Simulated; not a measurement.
Gas-phase electronic energies from the program, PBE0-D4/def2-TZVP geometries. CBS: MP2 limit from def2 TZ/QZ plus the TZ coupled-cluster correction, frozen cores. DFT in def2-TZVPP. B3LYP here is the variant with VWN-RPA as its local correlation; programs differ in this. For Br outer-core shells are correlated without core-valence functions, which leaves a few kJ/mol of doubt a bond. Scalar relativity is left out up to krypton. One conformer a species, not always the lowest.

Consider the redistribution: `O[Si]1(F)CS1` + `C[SiH](Cl)Br` → `C[Si]1(F)CS1` + `O[SiH](Cl)Br`.

| species | B3LYP energy (Eh) |
| --- | --- |
| `O[Si]1(F)CS1` | -902.93999 |
| `C[SiH](Cl)Br` | -3364.58195 |
| `C[Si]1(F)CS1` | -866.97350 |
| `O[SiH](Cl)Br` | -3400.55094 |

Q: Work out ΔE.

A: ΔE = (-866.97350) + (-3400.55094) − (-902.93999) − (-3364.58195) = -0.00250 Eh = -6.6 kJ/mol. CCSD(T)/CBS gives -3.8 kJ/mol.

Largest T1 diagnostic among the species: 0.012.

Wall-clock times of runs on species here: PBE0-D4/def2-TZVP vibrational analysis (3 runs), 94 s to 2.7 min each. They ran on 2 to 4 threads of Arm Neoverse V2 or Intel Xeon Platinum 8488C (where recorded). Some shared hosts; development build.
